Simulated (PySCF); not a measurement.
Screening by computed properties: pick the candidate that meets the target.

Each SMILES stands for a single optimised conformer of the isolated species, non-relativistic unless stated. Electronic properties by PySCF.

The conformers computed, where there is a choice (atom-mapped SMILES and torsion angles):
- `[N:1]#[C:2][Se:3][c:4]1[cH:5][cH:6][c:7]([Br:8])[cH:9][cH:10]1`: C2–Se3–C4–C5 -179°
- `[CH3:1][O:2][C:3](=[O:4])[c:5]1[o:6][c:7]([SiH3:8])[cH:9][p:10]1`: C1–O2–C3–O4 1°, O2–C3–C5–O6 -179°
- `[CH3:1][O:2][C:3]([CH3:4])([CH3:5])[CH2:6][CH:7]([F:8])[F:9]`: C1–O2–C3–C4 56°, O2–C3–C6–C7 -56°, C3–C6–C7–F8 -73°
- `[CH3:1][S:2][SiH2:3][n:4]1[cH:5][cH:6][n:7][cH:8]1`: C1–S2–Si3–N4 -59°, S2–Si3–N4–C5 142°

The conformers of `[SiH3]CB1CCCC1` aren't listed.

Question: Wanted: lowest triplet excitation (Tamm–Dancoff) between 3.3 eV and 6 eV (TDA CAM-B3LYP/def2-SVPD) and vertical ionisation energy below 9.7 eV (ΔSCF CAM-B3LYP/def2-SVPD), at PBE0-D3(BJ)/def2-SVP geometries. Which candidate meets both?
A. `C1[CH2][GeH2][CH2]CC1`
B. `FC(F)CC(C)(OC)C`
C. `c1(ccc(cc1)[Se]C#N)Br`
D. `COC(=O)c1oc([SiH3])cp1`
E. `B`

Answer: C. Computed values:
```csv
species,lowest triplet excitation (Tamm–Dancoff),vertical ionisation energy
COC(=O)c1oc([SiH3])cp1,2.82 eV,9.03 eV
c1(ccc(cc1)[Se]C#N)Br,3.77 eV,8.77 eV
B,5.02 eV,13.15 eV
C1[CH2][GeH2][CH2]CC1,7.09 eV,9.57 eV
FC(F)CC(C)(OC)C,7.28 eV,9.88 eV
```

Question: Wanted: HOMO–LUMO gap between 6.5 eV and 7 eV (PBE0/def2-SVPD) and lowest singlet excitation below 6.3 eV (TDDFT PBE0/def2-SVPD), at PBE0-D3(BJ)/def2-SVP geometries. Which candidate meets both?
A. `Clc1ccns1`
B. `[H][Ga]([H])([H])<-[O](CC)CC`
C. `CS[SiH2]n1ccnc1`
D. `C=[CH][Ge]([CH3])([CH3])[CH3]`
E. `[SiH3]CB1CCCC1`
F. `ClC1=CSC=N1`

Answer: C. Computed values:
```
                      species  HOMO–LUMO gap  lowest singlet excitation
                  ClC1=CSC=N1        6.01 eV                    5.29 eV
                    Clc1ccns1        6.35 eV                    5.51 eV
              CS[SiH2]n1ccnc1        6.58 eV                    5.69 eV
C=[CH][Ge]([CH3])([CH3])[CH3]        7.31 eV                    6.26 eV
               [SiH3]CB1CCCC1        7.52 eV                    5.83 eV
 [H][Ga]([H])([H])<-[O](CC)CC        7.65 eV                    6.39 eV
```

Wall times: TDDFT PBE0/def2-SVPD (6 runs, 8 to 20 atoms), 37 s to 2.9 min each; TDDFT CAM-B3LYP/def2-SVPD (5 runs, 4 to 21 atoms), 2.8 s to 6.9 min each. They ran on one thread of various AMD EPYC, Arm Neoverse and Intel Xeon processors (where recorded). The times give a sense of scale, and aren't a controlled comparison. Some hosts were shared with other jobs, which can slow a run.
